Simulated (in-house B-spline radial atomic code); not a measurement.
# Binding energies in Cf²⁰⁺

NIST's tabulated ground configuration is [Xe] 4f14 5d10; each binding energy is the energy of the ion with one electron taken from that subshell, relaxed, less that of the parent. All numbers are computed (Dirac-Hartree-Fock, average of configuration; Fermi nucleus of rms radius 5.84348 fm) with an all-electron radial atomic-structure program (B-spline basis), not measured. Energies include first-order Breit, QED and recoil terms.

```json
{"subshell": "1s", "X-ray name": "K", "binding energy (eV)": "135391", "-ε (eV)": "136413.6", "relaxation (eV)": "101.2"}
{"subshell": "2s", "X-ray name": "L1", "binding energy (eV)": "26474.7", "-ε (eV)": "26664.2", "relaxation (eV)": "56.7"}
{"subshell": "2p1/2", "X-ray name": "L2", "binding energy (eV)": "25562.8", "-ε (eV)": "25759.9", "relaxation (eV)": "63.1"}
{"subshell": "2p3/2", "X-ray name": "L3", "binding energy (eV)": "20361", "-ε (eV)": "20488.9", "relaxation (eV)": "55.6"}
{"subshell": "3p3/2", "X-ray name": "M3", "binding energy (eV)": "5581.5", "-ε (eV)": "5622.5", "relaxation (eV)": "26.3"}
{"subshell": "3d3/2", "X-ray name": "M4", "binding energy (eV)": "4941.9", "-ε (eV)": "4982.7", "relaxation (eV)": "30.2"}
{"subshell": "3d5/2", "X-ray name": "M5", "binding energy (eV)": "4705.1", "-ε (eV)": "4741.3", "relaxation (eV)": "28.9"}
{"subshell": "4s", "X-ray name": "N1", "binding energy (eV)": "2268.8", "-ε (eV)": "2286.2", "relaxation (eV)": "9.9"}
{"subshell": "4p1/2", "X-ray name": "N2", "binding energy (eV)": "2078.1", "-ε (eV)": "2095.2", "relaxation (eV)": "10.1"}
{"subshell": "4p3/2", "X-ray name": "N3", "binding energy (eV)": "1743", "-ε (eV)": "1754.5", "relaxation (eV)": "8.2"}
{"subshell": "4d3/2", "X-ray name": "N4", "binding energy (eV)": "1442.6", "-ε (eV)": "1453.2", "relaxation (eV)": "8.6"}
{"subshell": "4d5/2", "X-ray name": "N5", "binding energy (eV)": "1382.3", "-ε (eV)": "1391.5", "relaxation (eV)": "8.1"}
{"subshell": "4f5/2", "X-ray name": "N6", "binding energy (eV)": "984.6", "-ε (eV)": "993.8", "relaxation (eV)": "9.2"}
{"subshell": "4f7/2", "X-ray name": "N7", "binding energy (eV)": "968.6", "-ε (eV)": "977.1", "relaxation (eV)": "8.9"}
{"subshell": "5s", "X-ray name": "O1", "binding energy (eV)": "849.2", "-ε (eV)": "853.0", "relaxation (eV)": "1.8"}
{"subshell": "5p1/2", "X-ray name": "O2", "binding energy (eV)": "767.8", "-ε (eV)": "771.4", "relaxation (eV)": "1.7"}
{"subshell": "5p3/2", "X-ray name": "O3", "binding energy (eV)": "677.6", "-ε (eV)": "679.7", "relaxation (eV)": "1.3"}
{"subshell": "5d3/2", "X-ray name": "O4", "binding energy (eV)": "550.8", "-ε (eV)": "552.3", "relaxation (eV)": "1.2"}
{"subshell": "5d5/2", "X-ray name": "O5", "binding energy (eV)": "536.1", "-ε (eV)": "537.3", "relaxation (eV)": "1.0"}
```

Relaxation = -ε minus the binding energy without Breit, QED and recoil terms.

Emission lines follow as differences of binding energies, with λ = 12398.42 eV·Å / E:

| line | holes | energy (eV) | wavelength (Å) |
| --- | --- | --- | --- |
| K-L3 | 1s → 2p3/2 | 115029.7 | 0.10778 |
| K-L2 | 1s → 2p1/2 | 109827.9 | 0.11289 |
| K-M3 | 1s → 3p3/2 | 129809.2 | 0.095513 |
| L3-M5 | 2p3/2 → 3d5/2 | 15655.9 | 0.79193 |
| L2-M4 | 2p1/2 → 3d3/2 | 20620.9 | 0.60126 |
| L1-M3 | 2s → 3p3/2 | 20893.2 | 0.59342 |
| L2-N4 | 2p1/2 → 4d3/2 | 24120.2 | 0.51403 |
| M5-N7 | 3d5/2 → 4f7/2 | 3736.5 | 3.3182 |
| M4-N6 | 3d3/2 → 4f5/2 | 3957.3 | 3.1331 |

(1) What screening constant σ does Moseley's law, E = (3/4)·13.6057 eV·(Z - σ)², need for K-L3?

Moseley's non-relativistic formula needs a falling, then negative, screening constant for heavy elements, because relativity binds the 1s electron more strongly than the formula allows.

(2) What does it cost to remove two 4p1/2 electrons?

(3) What does it cost to remove two 1s electrons?

Answers

(1) σ = -8.17.

(2) 4221.8 eV, which is 65.66 eV more than the two single binding energies together.

(3) 273100 eV, which is 2314 eV more than the two single binding energies together.

Run times: 27 timed runs behind this took 0.81 to 1.3 s of wall time each (median 0.87 s), on one thread (processor not recorded).
